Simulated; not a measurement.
# An elementary step

Start structure (CH$_{6}$Ge, singlet), relaxed at PBE0-D4/def2-TZVP:

Ge1  (-0.183, 0.792, 1.635)
H2  (-0.418, -0.117, -0.406)
C3  (0.547, -0.472, -0.809)
H4  (0.294, -0.882, -1.789)
H5  (-1.411, -0.223, 1.717)
H6  (-1.054, 1.811, 0.772)
H7  (0.974, -1.256, -0.188)
H8  (1.252, 0.347, -0.931)
(Å)

The step: GeH₂ + CH₄ → CH₄Ge ([CH2][GeH2]) + H₂; bonds formed: Ge1–C3, H2–H4; bonds broken: H2–C3, C3–H4. Basis: def2-TZVPP and def2-QZVPP; cores frozen in the correlated methods. Filled d shells of the heavier atoms are correlated. The def2 sets are not built for correlating such inner shells, so the correlated values are less sure here. Extrapolation: Hartree–Fock as exp(−7.88 √X), correlation as X^−2.97. Energies below are by CCSD(T) at an estimated basis limit (MP2 extrapolated from triple and quadruple zeta, plus CCSD(T) − MP2 in triple zeta).

(1) What are the electronic barrier and the energy of the step, from the start structure to the end structure? (Judge from chemistry; the value comes from the calculation.)

The T1 diagnostic stays at or below 0.025. The restricted Hartree–Fock reference is unstable towards an unrestricted one at one or more of these structures. The start structure is not quite a true minimum (one mode of 89i cm⁻¹).

Results:

(1) By the calculation: Barrier 260.5 kJ/mol; step energy 89.1 kJ/mol (uphill); reverse barrier, their difference, 171.4 kJ/mol. Barrier and step energy count from the start structure, the reverse barrier from the end structure.

The saddle point: One imaginary mode of 1044i cm⁻¹.
```
  pair  start (Å)  saddle (Å)  end (Å)
Ge1–C3       2.85        1.98     1.77
 H2–H4       1.73        0.92     0.75
 H2–C3       1.10        1.26     3.00
 C3–H4       1.09        1.65     3.74
```

Zero-point energy (harmonic, PBE0-D4): ZPE is 153.2 kJ/mol at the start and 140.4 kJ/mol at the saddle, so the barrier goes from 260.5 to 247.7 kJ/mol.

Labels in which every atom is bracketed show which atoms are joined, not bond orders.

For scale, one of the runs: CCSD(T)/def2-TZVPP, 163 basis functions (an equivalent command: `dft run in.yaml --threads 2`). Time: 35 s of wall clock on 2 CPU threads; the host was shared. Peak host memory: 1.2 GiB.
